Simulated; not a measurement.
Isomers of C2H4Cl2, B3LYP-D3(BJ)/def2-TZVP minima; one conformer of each, the lowest of an xTB search, which can miss the lowest at this level.

A: ClCCCl

B: CC(Cl)Cl

The values were computed with an electronic-structure code (Gaussian orbitals). Each number belongs to the level named beside it.

Question: Rank these by electronic energy (lowest first), as SVWN5/def2-TZVPP gives it.

Answer: B (0.000 eV), A (0.047 eV)

The program is a first-principles code.
